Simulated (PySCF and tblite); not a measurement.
The numbers below are computed, except where a source is named.
**Conformers and averaged properties: C7H12O, numbered as in [CH3:1][O:2][C@@H:3]1[CH2:4][C@H:5]2[CH2:6][C@@H:7]1[CH2:8]2**

Search: ETKDG and KDG, MMFF94s, GFN2-xTB, 60 starts; geometries at GFN2-xTB. Weights use B3LYP-D3(BJ)/pcSseg-1 (IEF-PCM, dichloromethane) energies plus GFN2-xTB zero-point and thermal terms (modes under about 100 cm⁻¹ blended into free rotors). Symmetry numbers and mirror images are counted. Conformers within 3 kcal/mol (GFN2-xTB free energy) were kept, 10 at most. GIAO shieldings: B3LYP/pcSseg-1 (IEF-PCM, dichloromethane). Shifts are against TMS (¹H), TMS (¹³C) at the same level; of two unlike H on one atom, a is the less shielded. Codes: tblite and PySCF.

Torsions listed: C1–O2–C3–C4. The 4-ring runs over atoms 5–6–7–8. The 5-ring runs over atoms 3–4–5–6–7.

| conformer | shape | symmetry | E(GFN2) kcal/mol | E(DFT) kcal/mol | G(298.15 K) kcal/mol | weight % | dipole D |
| --- | --- | --- | --- | --- | --- | --- | --- |
| 1 | 4-ring puckered (ring torsions 34, -34, 34, -34°); 5-ring envelope (ring torsions -45, 67, -67, 44, 0°); -175° | C1 | 0.00 | 0.00 | 0.00 | 57.1 | 1.60 |
| 2 | 4-ring puckered (ring torsions 34, -34, 34, -34°); 5-ring envelope (ring torsions -44, 67, -67, 45, 0°); -79° | C1 | 0.29 | 0.14 | 0.17 | 42.9 | 1.52 |

Weights (%) against temperature:

| T (K) | 1 | 2 | S(mix) cal/mol/K |
| --- | --- | --- | --- |
| 180 | 62.6 | 37.4 | 1.31 |
| 230 | 59.7 | 40.3 | 1.34 |
| 298.15 | 57.1 | 42.9 | 1.36 |
| 330 | 56.2 | 43.8 | 1.36 |
| 400 | 54.6 | 45.4 | 1.37 |

Averaged shifts at 298.15 K. ¹H: 3.96 (H3, 1H), 3.63 (H1, 3H), 2.55 (H7, 1H), 2.36 (H5, 1H), 2.02 (H4a, 1H), 1.67 (H6a, 1H), 1.60 (H8a, 1H), 1.42 (H4b, 1H), 1.29 (H8b, 1H), 0.86 (H6b, 1H) ppm. ¹³C: 88.0 (C3), 60.4 (C1), 45.8 (C7), 41.5 (C5), 41.1 (C4), 40.5 (C6), 37.4 (C8) ppm.

Coordinates of conformer 1 (Å):

```xyz
20

C     2.578    0.904    0.034
O     1.554    0.368   -0.763
C     0.634   -0.438   -0.062
C    -0.361   -1.069   -1.063
C    -1.665   -0.500   -0.505
C    -1.473   -0.725    1.003
C    -0.372    0.329    0.817
C    -1.277    0.965   -0.248
H     3.113    0.114    0.577
H     2.195    1.631    0.758
H     3.265    1.405   -0.645
H     1.183   -1.191    0.525
H    -0.144   -0.718   -2.070
H    -0.334   -2.157   -1.050
H    -2.583   -0.773   -1.016
H    -1.171   -1.719    1.330
H    -2.306   -0.368    1.605
H     0.024    0.896    1.655
H    -2.083    1.561    0.172
H    -0.781    1.497   -1.056
```

Coordinates of conformer 2 (Å):

```xyz
20

C     2.772   -0.356    0.019
O     1.510   -0.664    0.547
C     0.444   -0.412   -0.340
C     0.029    1.083   -0.444
C    -1.403    0.968    0.078
C    -1.906   -0.279   -0.666
C    -0.865   -0.981    0.218
C    -1.214    0.054    1.299
H     2.868    0.710   -0.218
H     2.973   -0.935   -0.892
H     3.501   -0.621    0.783
H     0.685   -0.838   -1.327
H     0.649    1.706    0.200
H     0.077    1.464   -1.464
H    -1.987    1.883    0.127
H    -1.760   -0.316   -1.745
H    -2.928   -0.549   -0.415
H    -0.883   -2.048    0.412
H    -2.141   -0.169    1.820
H    -0.427    0.309    2.003
```

Shifts are unscaled: against experiment ¹³C can be off by 15 ppm or more and ¹H by 0.8 ppm.

Search and properties took 51 s on 1 thread of Arm Neoverse V2 (shared host) (rough), launched as `OMP_NUM_THREADS=1 python ens_run.py task.json out`.
